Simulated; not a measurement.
Reactions of `O=C[SiH](Cl)O[SiH3]`.

Calculated with an electronic-structure code (gas phase, PBE0-D4/def2-TZVP geometries, no zero-point term in ΔE). CCSD(T)/CBS is the MP2 limit (def2-TZVPP, def2-QZVPP) plus CCSD(T) − MP2 in def2-TZVPP, frozen cores. This one scheme is used for every species. Functionals use def2-TZVPP. B3LYP here is the variant with VWN-RPA as its local correlation; programs differ in this. Elements past krypton have def2 core potentials. For Br, Se, Sn outer-core shells are correlated without core-valence functions, which leaves a few kJ/mol of doubt a bond. Scalar relativity is left out up to krypton. One conformer a species, not always the lowest.

| reaction | PBE0-D4 (kcal/mol) | B3LYP-D4 (kcal/mol) | B2PLYP (kcal/mol) |
| --- | --- | --- | --- |
| `O=C[SiH](Cl)O[SiH3]` + `OCS` → `[SiH3]O[SiH](S)Cl` + `O=CCO` | -33.3 | -31.3 | -31.6 |
| `O=C[SiH](Cl)O[SiH3]` + `ClBBr` → `O=C[SiH2]O[SiH3]` + `ClB(Cl)Br` | 7.8 | 8.3 | 8.3 |
| `O=C[SiH](Cl)O[SiH3]` + `CNB[SiH3]` → `CN([SiH3])B[SiH3]` + `O=C[SiH](O)Cl` | 17.0 | 18.9 | 19.3 |
| `O=C[SiH](Cl)O[SiH3]` + `N[SiH2][SeH]` → `[SiH3]N[SiH2][SeH]` + `O=C[SiH](O)Cl` | 10.6 | 12.3 | 12.4 |
| `O=C[SiH](Cl)O[SiH3]` + `O[SiH2][SiH3]` → `[SiH3]O[SiH2][SiH3]` + `O=C[SiH](O)Cl` | -0.7 | -0.5 | -0.5 |
| `O=C[SiH](Cl)O[SiH3]` + `OB(O)O[SiH3]` → `[SiH3]O[SiH](Cl)O[SiH3]` + `O=CB(O)O` | -6.4 | -7.1 | -7.3 |
| `O=C[SiH](Cl)O[SiH3]` + `[OH][SnH2][Cl]` → `[SiH3][O][SnH2][Cl]` + `O=C[SiH](O)Cl` | 0.1 | 0.7 | 0.1 |
| `O=C[SiH](Cl)O[SiH3]` + H–F → `F[SiH](Cl)O[SiH3]` + `C=O` | -38.0 | -39.9 | -42.0 |
| `O=C[SiH](Cl)O[SiH3]` + `CC[SiH2][SiH3]` → `CC[SiH](Cl)O[SiH3]` + `O=C[SiH2][SiH3]` | -2.8 | -2.7 | -2.7 |
| `O=C[SiH](Cl)O[SiH3]` + `COB(O)F` → `COB(F)O[SiH3]` + `O=C[SiH](O)Cl` | 3.3 | 3.7 | 3.0 |

Question: Give the CCSD(T)/CBS values in the same order. (Best estimate.)

Answer: The calculation gave: -31.6, 8.9, 17.8, 11.7, -0.5, -7.5, -0.2, -39.7, -2.4, 3.4 kcal/mol.

Largest T1 diagnostic: 0.016, for `O=C[SiH2][SiH3]`.

Wall times of runs on species here (2 to 15 atoms): PBE0-D4/def2-TZVPP single point (27 runs), 0.15 to 6 s each on 2 to 4 threads, plus one NVIDIA H100 GPU for 2 of the runs; PBE0-D4/def2-TZVP vibrational analysis (22 runs), 1.2 s to 5.3 min each on 2 to 4 threads, plus one NVIDIA H100 GPU for one of the runs. They ran on various AMD EPYC, Arm Neoverse and Intel Xeon processors (where recorded). Some hosts and some GPUs were shared, and the program was a development build.
